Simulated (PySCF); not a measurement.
# The 22-electron isoelectronic series, spin-free X2C

Calculated with PySCF 2.14 from differences of total energies of unrestricted determinants, without spin-orbit coupling. Each ion has its own even-tempered basis scaled to its charge (17s13p7d4f3g for the first); frozen: [Ne]. Ionisation energies in eV.

```tsv
ion	configuration	UHF	LDA	PBE	PBE0	r2SCAN	MP2 (outer shells)	NIST (with spin-orbit, Breit and QED)
Ir⁵⁵⁺	[Ar] 3d4 (5D)	5426.1	5424.5	5423.4	5424.6	5423.5	5426.5	5466 ± 5 (t)
Pt⁵⁶⁺	[Ar] 3d4 (5D)	5611.8	5610.1	5609.0	5610.2	5609.1	5612.2	5654 ± 5 (t)
Au⁵⁷⁺	[Ar] 3d4 (5D)	5800.7	5798.9	5797.9	5799.1	5797.9	5801.1	5846 ± 6 (t)
Hg⁵⁸⁺	[Ar] 3d4 (5D)	5992.6	5990.7	5989.7	5990.9	5989.8	5993.0	6041 ± 6 (t)
Tl⁵⁹⁺	[Ar] 3d4 (5D)	6187.9	6185.9	6184.9	6186.1	6185.0	6188.2	6241 ± 7 (t)
Pb⁶⁰⁺	[Ar] 3d4 (5D)	6386.3	6384.2	6383.2	6384.5	6383.3	6386.6	6442 ± 10 (t)
Po⁶²⁺	[Ar] 3d4 (5D)	6792.6	6790.4	6789.3	6790.6	6789.4	6792.9	6856 ± 15 (t)
At⁶³⁺	[Ar] 3d4 (5D)	7000.6	6998.3	6997.2	6998.6	6997.4	7000.9	7068 ± 19 (t)
Rn⁶⁴⁺	[Ar] 3d4 (5D)	7211.8	7209.4	7208.3	7209.7	7208.5	7212.1	7283 ± 24 (t)
```

Task: Interpolate the row of Bi⁶¹⁺.

Result: configuration [Ar] 3d4 (5D); UHF 6587.9; LDA 6585.8; PBE 6584.7; PBE0 6586.0; r2SCAN 6584.8; MP2 (outer shells) 6588.3; NIST (with spin-orbit, Breit and QED) 6648 ± 12 (t).

Each ion has its own basis, so a series isn't perfectly smooth.

NIST values marked (s) are semi-empirical, (t) theoretical. Open shells are high-spin determinants of the terms that Hund's rules give; for the heavier ions, far from LS coupling, these are not the ground levels.

Spin-orbit coupling of the open shells is absent from the calculated values and included in NIST's; it grows fast with Z.
